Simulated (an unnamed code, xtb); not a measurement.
One start relaxed at several levels (xtb for GFN2-xTB, else the unnamed code in def2-TZVP with def2 ECPs; the unnamed code runs restricted): ZrBr4 (intended: SMILES [Br][Zr]([Br])([Br])[Br]), positions of Zr1 and Br4 exchanged.

```xyz
5

Zr    -2.2059    -0.9250     0.6771
Br     0.0118     0.4129    -2.4483
Br     0.4058     2.1399     1.1964
Br    -0.0009    -0.0019     0.0009
Br     1.7893    -1.6260     0.5740
```
Charge 0, spin multiplicity 1.

Bonds are judged by distance (1.2 times the sum of covalent radii, 1.32 for bridging hydrogen, 1.5 where pieces are held stiffly; atoms across a flat four-ring of two O, N, S or halogen bridges, and doubly bridged s-block atoms, are not joined).

```
level      first stationary point  lowering from it (kcal/mol)  final structure  point group  Br–Zr bonds (Å)  lowest mode (cm⁻¹)  rough cost (core-s, shared machine)
--------  -----------------------  ---------------------------  ---------------  -----------  ---------------  ------------------  -----------------------------------
GFN2-xTB                  minimum                          0.0       same bonds           Td            2.485                  49                                    -
PBE                       minimum                          0.0       same bonds           Td            2.484                  59                                  700
PBE0      not tested (no Hessian)                          0.0       same bonds           Td            2.469                   -                                 2000
```

At all three levels Zr moves back to the centre and the tetrahedron is restored (RMSD from the start about 2.0 Å). The energy falls from the start by 350 (GFN2-xTB), 307 (PBE) and 333 (PBE0) kcal/mol. The first stationary point reached is already the final structure, hence the 0.0 in the table.
